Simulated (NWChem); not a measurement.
System: C$_{3}$H$_{8}$BN; SMILES of its parts BC.CC#N

Here is an NWChem input.

```
start job
memory heap 200 mb stack 900 mb global 1100 mb
geometry units angstroms
  B      0.855432    -1.180638    -0.639223
  H      1.363373    -1.871733     0.191126
  H      1.633193    -0.786627    -1.454573
  C     -0.486771    -1.847492    -1.299003
  H     -0.979402    -1.173446    -1.997849
  H     -1.217474    -2.132704    -0.543944
  H     -0.216552    -2.745784    -1.847332
  C     -0.574599     2.084415     1.281977
  C     -0.041465     0.936448     0.611457
  N      0.397327     0.018115     0.076338
  H     -1.634796     1.931595     1.485342
  H     -0.454653     2.968275     0.654991
  H     -0.048855     2.240031     2.224338
end
basis spherical
  * library 6-31g*
end
dft
  xc b3lyp
  iterations 150
end
driver
  maxiter 120
end
task dft optimize
task dft freq
```

NWChem printed, in part:

```
             Northwest Computational Chemistry Package (NWChem) 7.3.0
             --------------------------------------------------------

 C1  symmetry detected

                             Geometry "geometry" -> ""
                             -------------------------

 Output coordinates in angstroms (scale by  1.889725989 to convert to a.u.)

  No.       Tag          Charge          X              Y              Z
 ---- ---------------- ---------- -------------- -------------- --------------
    1 B                    5.0000     0.74050343     1.41603781    -0.00019745
    2 H                    1.0000     1.37164902     1.60655825    -0.99541251
    3 H                    1.0000     1.37249288     1.60762037     0.99420585
    4 C                    6.0000    -0.70781996     2.18015306     0.00002842
    5 H                    1.0000    -1.30143305     1.93524606     0.87926280
    6 H                    1.0000    -1.30189208     1.93485451    -0.87877405
    7 H                    1.0000    -0.55336035     3.25567787    -0.00033332
    8 C                    6.0000    -0.27436717    -2.50398857    -0.00000614
    9 C                    6.0000     0.11319463    -1.12505674    -0.00007309
   10 N                    7.0000     0.43556647    -0.02128939     0.00048313
   11 H                    1.0000    -1.28597930    -2.60125173    -0.39486019
   12 H                    1.0000    -0.24842711    -2.89579435     1.01710857
   13 H                    1.0000     0.40942252    -3.08072079    -0.62328694

 Effective nuclear repulsion energy (a.u.)     151.7743855083

                                Z-matrix (autoz)
                                --------

 Units are Angstrom for bonds and degrees for angles

[...]

      ----------------------
      Optimization converged
      ----------------------

  Step       Energy      Delta E   Gmax     Grms     Xrms     Xmax
  ---- ---------------- -------- -------- -------- -------- --------
@   17    -198.72207292 -1.7D-08  0.00001  0.00000  0.00048  0.00143
                                     ok       ok       ok       ok

                                Z-matrix (autoz)
                                --------

 Units are Angstrom for bonds and degrees for angles

[...]

 Rotational Constants
 --------------------
 A=   0.599876 cm-1  (  0.863068 K)
 B=   0.069116 cm-1  (  0.099440 K)
 C=   0.064447 cm-1  (  0.092723 K)

 Temperature                      =   298.15K
 frequency scaling parameter      =   1.0000

 Zero-Point correction to Energy  =   66.922 kcal/mol  (  0.106646 au)
 Thermal correction to Energy     =   71.500 kcal/mol  (  0.113942 au)
 Thermal correction to Enthalpy   =   72.092 kcal/mol  (  0.114886 au)

 Total Entropy                    =   83.883 cal/mol-K
   - Translational                =   38.598 cal/mol-K (mol. weight =  69.0750)
   - Rotational                   =   25.893 cal/mol-K (symmetry #  =        1)
   - Vibrational                  =   19.392 cal/mol-K

 Cv (constant volume heat capacity) =   23.941 cal/mol-K
   - Translational                  =    2.979 cal/mol-K
   - Rotational                     =    2.979 cal/mol-K
   - Vibrational                    =   17.982 cal/mol-K

[normal modes left out]

 ----------------------------------------------------------------------------
 Normal Eigenvalue ||           Projected Infra Red Intensities
  Mode   [cm**-1]  || [atomic units] [(debye/angs)**2] [(KM/mol)] [arbitrary]
 ------ ---------- || -------------- ----------------- ---------- -----------
    1       -0.000 ||    0.005224           0.121         5.093       2.990
    2       -0.000 ||    0.002419           0.056         2.358       1.384
    3       -0.000 ||    0.002006           0.046         1.956       1.148
    4       -0.000 ||    0.000051           0.001         0.049       0.029
    5       -0.000 ||    0.007488           0.173         7.299       4.285
    6        0.000 ||    0.003843           0.089         3.747       2.199
    7       22.575 ||    0.000388           0.009         0.378       0.222
    8      104.651 ||    0.001353           0.031         1.319       0.774
    9      144.664 ||    0.000001           0.000         0.001       0.000
   10      227.686 ||    0.000647           0.015         0.631       0.370
   11      293.098 ||    0.000407           0.009         0.397       0.233
   12      408.611 ||    0.000404           0.009         0.394       0.231
   13      467.406 ||    0.001398           0.032         1.363       0.800
   14      530.971 ||    0.002570           0.059         2.506       1.471
   15      646.361 ||    0.000086           0.002         0.084       0.049
   16      823.055 ||    0.001004           0.023         0.979       0.574
   17      940.467 ||    0.007192           0.166         7.011       4.116
   18      961.138 ||    0.011681           0.270        11.388       6.685
   19      982.389 ||    0.000003           0.000         0.003       0.002
   20     1069.003 ||    0.005278           0.122         5.145       3.020
   21     1069.472 ||    0.001944           0.045         1.895       1.112
   22     1072.445 ||    0.000752           0.017         0.733       0.430
   23     1138.103 ||    0.122901           2.835       119.810      70.332
   24     1189.196 ||    0.023247           0.536        22.663      13.304
   25     1358.145 ||    0.003252           0.075         3.170       1.861
   26     1436.961 ||    0.000097           0.002         0.095       0.056
   27     1493.560 ||    0.012548           0.289        12.233       7.181
   28     1494.018 ||    0.012800           0.295        12.478       7.325
   29     1516.596 ||    0.002377           0.055         2.317       1.360
   30     1521.444 ||    0.000381           0.009         0.371       0.218
   31     2423.735 ||    0.015208           0.351        14.825       8.703
   32     2472.990 ||    0.123610           2.852       120.501      70.738
   33     2493.308 ||    0.165295           3.813       161.137      94.593
   34     3016.454 ||    0.039477           0.911        38.484      22.591
   35     3067.057 ||    0.001252           0.029         1.221       0.717
   36     3071.985 ||    0.063275           1.460        61.683      36.210
   37     3090.157 ||    0.039631           0.914        38.634      22.680
   38     3143.135 ||    0.000004           0.000         0.004       0.002
   39     3143.831 ||    0.000007           0.000         0.006       0.004
 ----------------------------------------------------------------------------
```

Level: B3LYP/6-31G* (spherical d).
